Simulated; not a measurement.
Reactions of `[SiH3]OBS`.

Calculated with an electronic-structure code (gas phase, PBE0-D4/def2-TZVP geometries, no zero-point term in ΔE). CCSD(T)/CBS is the MP2 limit (def2-TZVPP, def2-QZVPP) plus CCSD(T) − MP2 in def2-TZVPP, frozen cores. This one scheme is used for every species, atoms too. No spin–orbit coupling; open shells (•) take unrestricted orbitals. Spin–orbit coupling would lower the free atoms: a little for F. Each species was taken in one conformer, which may not be the lowest.

```csv
reaction,MP2/CBS(def2) (kJ/mol)
`[SiH3]OBS` + `BN` → `BN[SiH3]` + `OBS`,46
`[SiH3]OBS` → `OBS[SiH3]`,31
`[SiH3]OBS` + NH₃ → `NBO[SiH3]` + H₂S,-45
`[SiH3]OBS` + F• → `[SiH3]O[B]S`• + H–F,-170
`[SiH3]OBS` → `OBS` + `[SiH2]`,341
`[SiH3]OBS` + `NC(N)=O` → `NC(=O)N[SiH3]` + `OBS`,30
`[SiH3]OBS` + H–F → `FBO[SiH3]` + H₂S,-72
`[SiH3]OBS` + `[AlH3]` → `[AlH2][BH]O[SiH3]` + H₂S,125
`[SiH3]OBS` + `C#CO` → `C#CO[SiH3]` + `OBS`,-8
`[SiH3]OBS` + H–F → `FBS` + `O[SiH3]`,-3
```

Q: Give the CCSD(T)/CBS values in the same order. (An estimate is asked.)

A: Computed: 46, 33, -47, -145, 320, 30, -77, 115, -6, -5 kJ/mol.

Largest T1 diagnostic: 0.016, for `[SiH3]O[B]S`•.

Wall-clock times of runs on species here (2 to 11 atoms): PBE0-D4/def2-TZVPP single point (20 runs), 0.15 to 3.9 s each; PBE0-D4/def2-TZVP vibrational analysis (19 runs), 0.9 s to 2.2 min each. They ran on 2 to 4 threads of various AMD EPYC, Arm Neoverse and Intel Xeon processors (where recorded). Some hosts were shared, so the times are rough. The program was a development build.
